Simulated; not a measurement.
# Molecular dynamics of FGeH$_{4}$

Input:

```yaml
crystal:
  periodic: [false, false, false]
  atoms:
    - { symbol: Ge, position_ang: [0.000593, 1.0e-06, -0.056973] }
    - { symbol: F, position_ang: [0.001128, 1.0e-06, 1.899364] }
    - { symbol: H, position_ang: [1.473425, 0.0, -0.474726] }
    - { symbol: H, position_ang: [-0.736302, 1.275487, -0.473788] }
    - { symbol: H, position_ang: [-0.736302, -1.275486, -0.473784] }
    - { symbol: H, position_ang: [-0.000943, -2.0e-06, 3.111307] }
magnetization:
  spin_polarized: true
  initial_magnetization: 1
basis:
  gaussian: { orbitals: def2-TZVP }
hamiltonian:
  xc: pbe0
md:
  timestep: 0.5
  n_steps: 200
  ensemble: nve
  temperature: 100.0
  initial_velocities: maxwell_boltzmann
  seed: 6395
```

Launched with:

```bash
$ dft run input.yaml --threads 4 --pin off --max-ram 5120MiB --backend cpu --events-out ev --progress --plain --runs-dir out
```

It starts at the highest image of a converged band, a first-order saddle point between two minima.

Output, in part (one step line in 7, the closing report, with atoms numbered from 0):

```
md step     0: t =     0.00 fs  T =   100.0 K  F+E_penalty+E_count = -59288.76091578 eV  E_kin = 0.051704 eV  conserved = -59288.70921178 eV  (28 SCF iters)
md step     7: t =     3.50 fs  T =    78.2 K  F+E_penalty+E_count = -59288.74950151 eV  E_kin = 0.040407 eV  conserved = -59288.70909428 eV  (31 SCF iters)
md step    14: t =     7.00 fs  T =   124.8 K  F+E_penalty+E_count = -59288.77357594 eV  E_kin = 0.064509 eV  conserved = -59288.70906739 eV  (31 SCF iters)
md step    21: t =    10.50 fs  T =   339.9 K  F+E_penalty+E_count = -59288.88467603 eV  E_kin = 0.175755 eV  conserved = -59288.70892083 eV  (30 SCF iters)
md step    28: t =    14.00 fs  T =   891.1 K  F+E_penalty+E_count = -59289.16998067 eV  E_kin = 0.460712 eV  conserved = -59288.70926857 eV  (31 SCF iters)
md step    35: t =    17.50 fs  T =  1456.2 K  F+E_penalty+E_count = -59289.46237306 eV  E_kin = 0.752927 eV  conserved = -59288.70944624 eV  (28 SCF iters)
md step    42: t =    21.00 fs  T =  1746.0 K  F+E_penalty+E_count = -59289.61223576 eV  E_kin = 0.902757 eV  conserved = -59288.70947917 eV  (30 SCF iters)
md step    49: t =    24.50 fs  T =  1676.2 K  F+E_penalty+E_count = -59289.57615916 eV  E_kin = 0.866656 eV  conserved = -59288.70950282 eV  (30 SCF iters)
md step    56: t =    28.00 fs  T =  1298.7 K  F+E_penalty+E_count = -59289.38061888 eV  E_kin = 0.671472 eV  conserved = -59288.70914703 eV  (30 SCF iters)
md step    63: t =    31.50 fs  T =  1082.0 K  F+E_penalty+E_count = -59289.26842012 eV  E_kin = 0.559446 eV  conserved = -59288.70897390 eV  (35 SCF iters)
md step    70: t =    35.00 fs  T =  1285.4 K  F+E_penalty+E_count = -59289.37374040 eV  E_kin = 0.664599 eV  conserved = -59288.70914151 eV  (27 SCF iters)
md step    77: t =    38.50 fs  T =  1657.6 K  F+E_penalty+E_count = -59289.56653906 eV  E_kin = 0.857028 eV  conserved = -59288.70951098 eV  (33 SCF iters)
md step    84: t =    42.00 fs  T =  1732.6 K  F+E_penalty+E_count = -59289.60518846 eV  E_kin = 0.895839 eV  conserved = -59288.70934963 eV  (34 SCF iters)
md step    91: t =    45.50 fs  T =  1594.1 K  F+E_penalty+E_count = -59289.53351979 eV  E_kin = 0.824225 eV  conserved = -59288.70929528 eV  (26 SCF iters)
md step    98: t =    49.00 fs  T =  1355.3 K  F+E_penalty+E_count = -59289.40985448 eV  E_kin = 0.700723 eV  conserved = -59288.70913173 eV  (34 SCF iters)
md step   105: t =    52.50 fs  T =  1191.8 K  F+E_penalty+E_count = -59289.32537020 eV  E_kin = 0.616223 eV  conserved = -59288.70914716 eV  (32 SCF iters)
md step   112: t =    56.00 fs  T =  1112.2 K  F+E_penalty+E_count = -59289.28417483 eV  E_kin = 0.575043 eV  conserved = -59288.70913178 eV  (31 SCF iters)
md step   119: t =    59.50 fs  T =  1132.3 K  F+E_penalty+E_count = -59289.29456059 eV  E_kin = 0.585449 eV  conserved = -59288.70911128 eV  (29 SCF iters)
md step   126: t =    63.00 fs  T =  1273.2 K  F+E_penalty+E_count = -59289.36745174 eV  E_kin = 0.658309 eV  conserved = -59288.70914255 eV  (28 SCF iters)
md step   133: t =    66.50 fs  T =  1497.7 K  F+E_penalty+E_count = -59289.48357375 eV  E_kin = 0.774395 eV  conserved = -59288.70917923 eV  (28 SCF iters)
md step   140: t =    70.00 fs  T =  1726.9 K  F+E_penalty+E_count = -59289.60224782 eV  E_kin = 0.892853 eV  conserved = -59288.70939495 eV  (28 SCF iters)
md step   147: t =    73.50 fs  T =  1722.7 K  F+E_penalty+E_count = -59289.60016355 eV  E_kin = 0.890731 eV  conserved = -59288.70943297 eV  (28 SCF iters)
md step   154: t =    77.00 fs  T =  1436.6 K  F+E_penalty+E_count = -59289.45210804 eV  E_kin = 0.742764 eV  conserved = -59288.70934398 eV  (28 SCF iters)
md step   161: t =    80.50 fs  T =  1095.2 K  F+E_penalty+E_count = -59289.27517755 eV  E_kin = 0.566250 eV  conserved = -59288.70892794 eV  (23 SCF iters)
md step   168: t =    84.00 fs  T =  1186.6 K  F+E_penalty+E_count = -59289.32262396 eV  E_kin = 0.613506 eV  conserved = -59288.70911802 eV  (29 SCF iters)
md step   175: t =    87.50 fs  T =  1528.1 K  F+E_penalty+E_count = -59289.49939386 eV  E_kin = 0.790069 eV  conserved = -59288.70932442 eV  (29 SCF iters)
md step   182: t =    91.00 fs  T =  1769.7 K  F+E_penalty+E_count = -59289.62450449 eV  E_kin = 0.915011 eV  conserved = -59288.70949393 eV  (28 SCF iters)
md step   189: t =    94.50 fs  T =  1684.7 K  F+E_penalty+E_count = -59289.58038841 eV  E_kin = 0.871078 eV  conserved = -59288.70931049 eV  (28 SCF iters)
md step   196: t =    98.00 fs  T =  1440.9 K  F+E_penalty+E_count = -59289.45419218 eV  E_kin = 0.744981 eV  conserved = -59288.70921131 eV  (29 SCF iters)
md step   200: t =   100.00 fs  T =  1296.4 K  F+E_penalty+E_count = -59289.37950747 eV  E_kin = 0.670293 eV  conserved = -59288.70921415 eV  (28 SCF iters)
Total energy: -59289.37954654 eV, -2178.8445105505 hartree
Atom 0 at    -0.008377     0.003124    -0.141053 Å, force     0.595629    -0.021372     3.143985 eV/Å
Atom 1 at     0.053564    -0.034250     1.752296 Å, force    -0.292486     0.083556    -2.600538 eV/Å
Atom 2 at     1.500313     0.029431    -0.398554 Å, force    -0.054089    -0.055399    -0.303563 eV/Å
Atom 3 at    -0.687639     1.327007    -0.487175 Å, force    -0.156219    -0.099558    -0.087044 eV/Å
Atom 4 at    -0.706852    -1.308147    -0.492267 Å, force    -0.092834     0.092769    -0.152841 eV/Å
Atom 5 at    -0.447922     0.372225    11.897117 Å, force    -0.000001     0.000003    -0.000000 eV/Å
Dipole moment:    -0.057707     0.009305    -0.662250 e Å
```

The run went to its last step. The conserved energy stayed within 0.058 meV per atom of its start (net change -0.00033 meV per atom), so the integration is sound. The kinetic energy rose, since the run started high on the potential surface and went downhill. It ends in pieces (FGeH3 + H), so much of that is their flight and rotation, not heat. A run of 0.1 ps of so small a system gives no equilibrium averages.

Between its relaxed ends the band would form F2–H6 and break Ge1–F2. These pairs go: F2–H6 1.21 → 10.17 Å, Ge1–F2 1.96 → 1.89 Å. In the last frame they stand as before the step (other bonds may differ from the relaxed reactants and products). It ends as FGeH3 + H. Pairs count as bonded within 1.25 times the sum of covalent radii (0.12 Å more for H–H).

Last frame:

```xyz
6
Properties=species:S:1:pos:R:3
Ge -0.008 0.003 -0.141
F 0.054 -0.034 1.752
H 1.500 0.029 -0.399
H -0.688 1.327 -0.487
H -0.707 -1.308 -0.492
H -0.448 0.372 11.897
```

Run time: 3.1 min on 4 threads of Arm Neoverse V2 (shared host), peak memory 0.21 GiB.
